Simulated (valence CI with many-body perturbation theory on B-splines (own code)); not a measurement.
# Hyperfine factors and g values of Cf LXXXV

Calculated by relativistic CI+MBPT: four valence electrons over a frozen Dirac-Fock core [Ne], radial functions for each j: 11 s, 11 p, 9 d, 7 f, 5 g, 2 h, 1 i, with the one-electron correlation potential Σ1, the two-electron term Σ2, the three-electron term Σ3, Breit, model QED; selected CI, second order for the rest (own B-spline code, finite nucleus).

No measured spectrum was set against this ion. As an estimate, large intervals hold to a few tenths of a per cent, small ones and those within an open d or f shell to about a per cent.

A/g_I is the dipole constant over the nuclear g factor μ/I (μ in nuclear magnetons, uniformly magnetised nucleus), B/Q the quadrupole constant per barn. Both hold the static response of the core; the bare values leave it out. Large factors of s and p1/2 electrons are usually good to 5 to 10 %; those of open d and f shells near neutrality can be off by tens of per cent, and small factors of p3/2, d and f electrons come from cancelling terms and can be off by a factor of two or in sign, in half-filled shells by more. B is blank for J = 1/2, where it vanishes, and for nearly pure S terms. Energies count from the lowest level. Levels with J = 0 are left out.

Levels are named by their leading jj configuration (3d3/2^4 stands for four electrons in 3d with j = 3/2), which in mixed levels can hold well under half, so a name can repeat and another be missing. Letters in brackets count levels of one name in rising energy.

| Level | E (× 10³ cm⁻¹) | g | A/g_I (MHz) | A/g_I bare | B/Q (MHz/b) | B/Q bare |
| --- | --- | --- | --- | --- | --- | --- |
| (3s^2 3p1/2 3p3/2) J=1 | 11535 | 1.478 | -1740000 | -1710000 | 637000 | 631000 |
| (3s^2 3p1/2 3p3/2) J=2 | 11632 | 1.142 | 2900000 | 2860000 | 1230000 | 1220000 |
| (3s 3p1/2^2 3p3/2) J=2 | 13743 | 1.473 | 6890000 | 6780000 | 1220000 | 1210000 |
| (3s 3p1/2^2 3p3/2) J=1 | 13999 | 1.029 | -4790000 | -4700000 | 534000 | 530000 |
| (3s^2 3p1/2 3d3/2) J=2 | 14071 | 0.750 | 2790000 | 2760000 | 274000 | 279000 |
| (3s^2 3p1/2 3d3/2) J=1 | 14674 | 0.907 | -3190000 | -3120000 | 274000 | 273000 |
| (3s 3p1/2^2 3d3/2) J=1 | 16336 | 0.460 | -6200000 | -6070000 | 115000 | 117000 |
| (3s 3p1/2^2 3d3/2) J=2 | 16428 | 1.088 | 6800000 | 6700000 | 226000 | 231000 |
| (3s^2 3p1/2 3d5/2) J=2 | 16698 | 1.268 | -1440000 | -1410000 | 193000 | 195000 |
| (3s^2 3p1/2 3d5/2) J=3 | 16727 | 1.087 | 1740000 | 1720000 | 215000 | 218000 |
| (3s 3p1/2^2 3d5/2) J=3 | 18911 | 1.317 | 4490000 | 4420000 | 208000 | 211000 |
| (3s 3p1/2^2 3d5/2) J=2 | 19080 | 1.032 | -4240000 | -4150000 | 171000 | 174000 |
| (3s^2 3p3/2^2) J=2 | 23264 | 1.305 | 596000 | 592000 | 41500 | 41000 |
| (3s 3p1/2 3p3/2^2) J=2 [a] | 25136 | 1.505 | 3820000 | 3760000 | 113000 | 112000 |
| (3s 3p1/2 3p3/2^2) J=3 | 25366 | 1.296 | 6150000 | 6050000 | 60900 | 60500 |
| (3s 3p1/2 3p3/2^2) J=2 [b] | 25599 | 1.099 | 1040000 | 1030000 | -11100 | -10700 |
| (3s 3p1/2 3p3/2^2) J=1 [a] | 25636 | 1.231 | 3420000 | 3370000 | -798000 | -790000 |
| (3s 3p1/2 3p3/2^2) J=1 [b] | 25810 | 1.311 | 5990000 | 5900000 | 736000 | 729000 |
| (3s^2 3p3/2 3d3/2) J=3 | 26049 | 1.058 | 699000 | 698000 | 1440000 | 1430000 |
| (3s^2 3p3/2 3d3/2) J=1 | 26180 | 1.126 | 887000 | 882000 | -661000 | -656000 |
| (3s^2 3p3/2 3d3/2) J=2 | 26202 | 1.044 | -315000 | -297000 | -66800 | -66100 |
| (3s 3p1/2 3p3/2 3d3/2) J=2 [a] | 27545 | 1.085 | 1490000 | 1470000 | -80300 | -79500 |
| (3s 3p1/2 3p3/2 3d3/2) J=1 [a] | 27624 | 1.086 | 2180000 | 2150000 | -575000 | -572000 |
| (3s 3p1/2 3p3/2 3d3/2) J=3 [a] | 27692 | 1.100 | 3920000 | 3860000 | 524000 | 522000 |
| (3p1/2^2 3p3/2^2) J=2 | 27887 | 1.243 | 3360000 | 3310000 | -61500 | -62600 |
| (3s 3p1/2 3p3/2 3d3/2) J=4 | 27896 | 1.120 | 4850000 | 4770000 | 1380000 | 1380000 |
| (3s 3p1/2 3p3/2 3d3/2) J=2 [b] | 28037 | 0.901 | 3300000 | 3260000 | -448000 | -442000 |
| (3s 3p1/2 3p3/2 3d3/2) J=3 [b] | 28151 | 1.141 | 3400000 | 3350000 | 994000 | 987000 |
| (3s^2 3p3/2 3d5/2) J=4 | 28163 | 1.226 | 297000 | 300000 | 1530000 | 1520000 |
| (3s 3p1/2 3p3/2 3d3/2) J=1 [b] | 28210 | 1.460 | 9920000 | 9750000 | 439000 | 437000 |
| (3s 3p1/2 3p3/2 3d3/2) J=3 [c] | 28238 | 1.014 | 1340000 | 1330000 | 1110000 | 1110000 |
| (3s 3p1/2 3p3/2 3d3/2) J=1 [c] | 28253 | 0.929 | 8720000 | 8580000 | 249000 | 248000 |
| (3s^2 3p3/2 3d5/2) J=2 | 28289 | 1.199 | 176000 | 182000 | -832000 | -823000 |
| (3s 3p1/2 3p3/2 3d3/2) J=2 [c] | 28293 | 1.258 | 1760000 | 1740000 | 649000 | 641000 |

Time and hardware: the calculation behind this took 3.1 min of wall time on one thread of Intel Xeon 6975P-C (Granite Rapids). The host was shared with other jobs.
